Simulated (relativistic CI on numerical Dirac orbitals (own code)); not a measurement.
**Energy levels of Rf XXII**

Calculated at this level of theory: Dirac-Coulomb-Breit CI, KLI orbitals optimised for each configuration, QED by a radiative potential, unscaled Slater integrals (own radial code, finite nucleus).

Configurations in the expansion (outside the closed core [Xe] 4f14 5d10): 5f³6s², 5f⁵, 5f⁴6s, 5f³6s6p, 5f²6s²6p, 5f²6s6p², 5f²6s²5g, 5f²6s²6d, 5f6s²6p6d, 5f²6s²7s, 5f6s²6p², 5f6s6p³, 6s²6p³, 6s²5g6p², 6s²6p²6d, 6s²6p²7s. Double excitations out of closed p, d and f shells are left out; levels of such configurations are missing from the list, as are those of other unlisted configurations, and high levels can miss mixing partners.

The lowest level is 5f³6s² ⁴I°9/2, with 70 % of that term; Hund's rules for 5f³6s² give ⁴I° with J = 9/2, in agreement.

| No. | Configuration | Term | J | E (cm⁻¹) | % | Lifetime (s) |
| --- | --- | --- | --- | --- | --- | --- |
| 1 | 5f³6s² | ⁴I° | 9/2 | 0.0 | 70 |  |
| 2 | 5f³6s² | ⁴F° | 3/2 | 23060.7 | 42 |  |
| 3 | 5f³6s² | ⁴I° | 11/2 | 28994.2 | 91 | 1.23e-03 |
| 4 | 5f³6s² | ⁴G° | 5/2 | 37465.2 | 48 | 9.34e-02 |
| 5 | 5f³6s² | ²G° | 9/2 | 43210.8 | 35 | 1.58e-03 |
| 6 | 5f³6s² | ⁴I° | 13/2 | 47101.3 | 65 | 5.78e-03 |
| 7 | 5f³6s² | ⁴S° | 3/2 | 50115.8 | 44 | 2.96e-03 |
| 8 | 5f³6s² | ⁴F° | 5/2 | 50799.7 | 62 | 2.60e-03 |
| 9 | 5f³6s² | ²G° | 7/2 | 52396.6 | 51 | 7.49e-03 |
| 10 | 5f³6s² | ²K° | 15/2 | 59905.8 | 42 | 2.85e-02 |
| 11 | 5f³6s² | ⁴G° | 7/2 | 61472.1 | 65 | 2.17e-03 |
| 12 | 5f³6s² | ²H° | 11/2 | 69918.4 | 43 | 5.46e-03 |
| 13 | 5f³6s² | ⁴D° | 1/2 | 70739.4 | 52 | 1.86e-03 |
| 14 | 5f³6s² | ⁴D° | 3/2 | 70992.5 | 42 | 3.00e-03 |
| 15 | 5f³6s² | ⁴D° | 5/2 | 71509.0 | 39 | 1.79e-03 |
| 16 | 5f³6s² | ²K° | 13/2 | 72393.6 | 59 | 7.36e-04 |
| 17 | 5f³6s² | ⁴F° | 9/2 | 73446.6 | 41 | 3.21e-03 |
| 18 | 5f³6s² | ⁴G° | 9/2 | 82985.3 | 48 | 8.60e-04 |
| 19 | 5f³6s² | ²G° | 7/2 | 84648.9 | 45 | 9.27e-04 |
| 20 | 5f³6s² | ²L° | 15/2 | 85181.8 | 53 | 1.41e-03 |
| 21 | 5f³6s² | ²H° | 11/2 | 87465.3 | 72 | 1.45e-03 |
| 22 | 5f³6s² | ²D° | 3/2 | 88508.3 | 35 | 9.06e-04 |
| 23 | 5f³6s² | ²D° | 5/2 | 95515.1 | 72 | 1.22e-03 |
| 24 | 5f³6s² | ²H° | 9/2 | 100592.5 | 58 | 1.09e-03 |
| 25 | 5f³6s² | ⁴G° | 11/2 | 101332.2 | 51 | 1.55e-03 |
| 26 | 5f³6s² | ²P° | 1/2 | 101482.2 | 51 | 1.52e-03 |
| 27 | 5f³6s² | ⁴D° | 7/2 | 103063.0 | 81 | 2.11e-03 |
| 28 | 5f³6s² | ²I° | 13/2 | 105803.1 | 89 | 2.08e-03 |
| 29 | 5f³6s² | ²D° | 3/2 | 109079.2 | 46 | 6.32e-04 |
| 30 | 5f³6s² | ²L° | 17/2 | 110271.5 | 100 | 2.34e-03 |

Energies count from the lowest computed level; ° marks odd parity; lifetimes are radiative, by E1, M1, E2, M2, E3 decay to levels of this space only; some are left blank where a channel outside the calculation adds to the decay or the decay crosses a small, uncertain gap.

The mean weight of the leading LS term, summed over parents, in these 30 levels is 56 %, and that of the leading jj configuration (from the same eigenvectors) 84 %, so jj coupling describes them better and the LS labels are nominal.

At this charge transitions that keep the count of f electrons are usually good to a few per cent. Terms inside the open d or f shell come out 10 to 20 % too wide with unscaled integrals. Levels that differ in their count of f electrons can be misplaced by several ten thousand cm⁻¹, since the correlation energy of f electrons is missing or only estimated; rates across such gaps can be off by orders of magnitude.

LS names give the leading component of a level, which can be under half, so a name can repeat, a term be missing and a line seem to break the LS rules.

Timing: the calculation behind this took 3.4 s of wall time on one thread of Arm Neoverse N1. The host was shared with other jobs.
